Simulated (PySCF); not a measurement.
**Telling isomers of C4H9NOSi2 apart by NMR**

Theoretical values (PySCF): GFN2-xTB geometry, GIAO PBE0/pcSseg-1 shieldings. Relativity neglected, no solvent model, one computed conformer, equivalent nuclei averaged.

Scale: ¹H (σref 31.72), ¹³C (σref 186.93) against TMS (reference shieldings calculated alike). Where no couplings were computed, multiplicities follow the n + 1 count of equivalent neighbours, and m marks all less simple cases (inequivalent or close neighbours, rings, F or P nearby). Shifts are as computed. Against solution values, carbons near 30 ppm lie about +3 ppm off and those near 130 ppm about +5 ppm. Of 1211 compounds with measured shifts, 218 miss one by over three times the rms of a fit or turn the order of signals round; such compounds aren't used in these exercises. OH and NH positions are gas-phase values without hydrogen bonding to other molecules.

(1) Tabulate the signals of `N#C[C@H]1CC[SiH2]O[SiH2]1`, `N#C[C@H]1CO[SiH2]C[SiH2]1`, `C#C[Si@](N)(C=C)[SiH2]O` and their relative energies.

(2) What is the quickest way to tell N#C[C@H]1CC[SiH2]O[SiH2]1 from N#C[C@H]1CO[SiH2]C[SiH2]1?

(3) What is the quickest way to tell N#C[C@H]1CO[SiH2]C[SiH2]1 from C#C[Si@](N)(C=C)[SiH2]O?

(4) What is the quickest way to tell N#C[C@H]1CC[SiH2]O[SiH2]1 from C#C[Si@](N)(C=C)[SiH2]O?

Answers

(1) 
| SMILES | carbon types | δC | δH | E rel. (kcal/mol) |
| --- | --- | --- | --- | --- |
| N#C[C@H]1CC[SiH2]O[SiH2]1 | 1×C 1×CH 2×CH2 | 126.0, 24.4, 15.0, 11.0 | 5.28 (m, 1H), 5.22 (m, 1H), 5.21 (m, 1H), 5.18 (m, 1H), 2.55 (m, 1H), 1.92 (m, 1H), 1.83 (m, 1H), 1.80 (m, 1H), 0.58 (m, 1H) | 0.0 |
| N#C[C@H]1CO[SiH2]C[SiH2]1 | 1×C 1×CH 2×CH2 | 122.6, 67.0, 13.8, -7.0 | 5.15 (m, 1H), 5.00 (m, 1H), 4.74 (m, 1H), 4.66 (m, 1H), 4.51 (m, 1H), 3.95 (m, 1H), 1.97 (m, 1H), 0.30 (m, 1H), -0.34 (m, 1H) | 26.8 |
| C#C[Si@](N)(C=C)[SiH2]O | 1×C 2×CH 1×CH2 | 145.4, 141.4, 100.9, 94.9 | 6.50 (m, 1H), 6.42 (m, 1H), 6.42 (m, 1H), 5.52 (m, 1H), 5.51 (m, 1H), 2.05 (s, 1H), 0.35 (br s, 1H), 0.31 (br s, 2H) | 58.9 |

Energies are electronic energies at PBE0/pcSseg-1 on these geometries, without zero-point or thermal terms, each for the one conformer computed, which needn't be the lowest.

(2) Both give the same number of carbon signals, with the same numbers of each carbon type, so the positions decide. The first has an sp3 CH2 in a ring at 24.4 ppm, the second an sp3 CH2 bonded to O at 67.0 ppm. Their most deshielded carbons lie at 126.0 and 122.6 ppm.

(3) Both give the same number of carbon signals, but DEPT or the intensities differ. The first has an sp3 CH2 bonded to O at 67.0 ppm, the second an alkene CH at 145.4 ppm. Their most deshielded carbons lie at 122.6 and 145.4 ppm. In the proton spectra the most deshielded non-exchanging signals are 5.15 (m, 1H) and 6.50 (m, 1H).

(4) Both give the same number of carbon signals, but DEPT or the intensities differ. The first has an sp3 CH2 in a ring at 24.4 ppm, the second an alkene CH at 145.4 ppm. Their most deshielded carbons lie at 126.0 and 145.4 ppm. In the proton spectra the most deshielded non-exchanging signals are 5.28 (m, 1H) and 6.50 (m, 1H).

Cost: 3 timed runs behind this (PBE0/pcSseg-1 NMR shielding; inputs of 17 atoms) took 64 s to 1.9 min of wall time each, on one thread of Intel Xeon at 2.5 GHz or Intel Xeon at 2.7 GHz. The hosts were shared, so the times are rough.
